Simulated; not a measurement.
Reactions of `N=C(N)[SeH]`.

Isolated molecules relaxed with PBE0-D4/def2-TZVP; ΔE leaves out vibrations. CCSD(T)/CBS adds triple-zeta CCSD(T) − MP2 to the extrapolated MP2 energy (def2 sets, frozen cores). This one scheme is used for every species, atoms too. Functionals use def2-TZVPP. No spin–orbit coupling; open shells (•) take unrestricted orbitals. Spin–orbit coupling would lower the free atoms: a little for C; clearly for Se. Bonds to Se are less sure, by a few kJ/mol each and by 10 to 20 or more in all where they break to atoms, as the def2 sets lack core-valence functions. Scalar relativity is left out up to krypton. Each species was taken in one conformer, which may not be the lowest.

```tsv
reaction	B2PLYP (kJ/mol)	ωB97M-V (kJ/mol)	PBE-D4 (kJ/mol)	HF/CBS(def2) (kJ/mol)	CCSD(T)/CBS(def2) (kJ/mol)
`N=C(N)[SeH]` + `[SiH3][SeH]` → `N=C(N)[Se][SiH3]` + H₂Se	0	-3	-4	5	-3
`N=C(N)[SeH]` + H₂S → `N=C(N)S` + H₂Se	2	-1	1	-5	1
`N=C(N)[SeH]` → C• + 4 H• + 2 N• + Se•	2766	2800	2921	1745	2788
`N=C(N)[SeH]` + HCl → `N=C(Cl)[SeH]` + NH₃	46	46	44	56	42
`N=C(N)[SeH]` + H₂ → `N=C[SeH]` + NH₃	-25	-22	-11	-44	-27
```

Largest T1 diagnostic: 0.014, for `N=C(N)S`.

Wall times of runs on species here (2 to 11 atoms): PBE0-D4/def2-TZVPP single point (11 runs), 0.05 to 14 s each; PBE0-D4/def2-TZVP vibrational analysis (10 runs), 0.15 s to 2.5 min each. They ran on 2 to 4 threads of various AMD EPYC, Arm Neoverse and Intel Xeon processors (where recorded). Some hosts were shared, and the program was a development build.
